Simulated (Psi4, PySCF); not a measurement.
PySCF was given this input:
```python
from pyscf import gto, scf

mol = gto.Mole()
mol.atom = '''
    Al    1.35687364    0.10069769    0.03531370
    Al   -1.35687364   -0.10069769   -0.03531370
    O    -0.09048847    1.20743213    0.03386192
    H    -0.16160947    2.15643458    0.06047628
    O     2.01487826    0.10750758    1.55086135
    H     2.79264014    0.15094617    2.08034506
    O     2.30547994    0.20976127   -1.31868341
    H     2.27973047    0.23429382   -2.26226327
    O     0.09048847   -1.20743213   -0.03386192
    H     0.16160947   -2.15643458   -0.06047628
    O    -2.30547994   -0.20976127    1.31868341
    H    -2.27973047   -0.23429382    2.26226327
    O    -2.01487826   -0.10750758   -1.55086135
    H    -2.79264014   -0.15094617   -2.08034506
'''
mol.basis = '6-31g*'
mol.verbose = 4
mol.build()

mf = scf.RHF(mol)
mf.kernel()
```

Write the same job for Psi4.

One answer among several that fit: 
```
memory 2 GB

molecule {
0 1
Al    1.35687364    0.10069769    0.03531370
Al   -1.35687364   -0.10069769   -0.03531370
O    -0.09048847    1.20743213    0.03386192
H    -0.16160947    2.15643458    0.06047628
O     2.01487826    0.10750758    1.55086135
H     2.79264014    0.15094617    2.08034506
O     2.30547994    0.20976127   -1.31868341
H     2.27973047    0.23429382   -2.26226327
O     0.09048847   -1.20743213   -0.03386192
H     0.16160947   -2.15643458   -0.06047628
O    -2.30547994   -0.20976127    1.31868341
H    -2.27973047   -0.23429382    2.26226327
O    -2.01487826   -0.10750758   -1.55086135
H    -2.79264014   -0.15094617   -2.08034506
}

set {
  basis 6-31g*
  scf_type pk
  puream true
  d_convergence 1e-8
}

energy('scf')
print_variables()
```

Both were run: PySCF gave -936.864487 Eh and Psi4 -936.864487 Eh, 0.000 mEh apart.
